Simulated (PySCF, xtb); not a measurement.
In(H)2(Cl)(OMe2) (C2H8ClInO), SMILES COC.[Cl][InH2] (of its parts, which are bonded in the computed structure), neutral, multiplicity 1.

Harmonic wavenumbers (cm⁻¹) from xtb with GFN2-xTB at its own minimum, in rising order: 40, 51, 108, 118, 152, 207, 274, 305, 306, 351, 420, 478, 610, 932, 1066, 1112, 1122, 1147, 1216, 1396, 1402, 1448, 1455, 1462, 1470, 1571, 1623, 2923, 2926, 2934, 2936, 2990, 2991.

Question: What does PBE-D3(BJ)/def2-SVP (PySCF) give at its own minimum? (Estimate from the structure and the level; the computed values follow.)

Answer: 68, 93, 158, 164, 195, 215, 296, 318, 331, 401, 421, 557, 573, 903, 1071, 1114, 1141, 1157, 1223, 1386, 1399, 1408, 1420, 1422, 1435, 1746, 1762, 2946, 2951, 3036, 3042, 3094, 3094. Paired by order, the mean absolute difference is 44 cm⁻¹ and the zero-point energies are 56.5 and 58.0 kcal/mol.
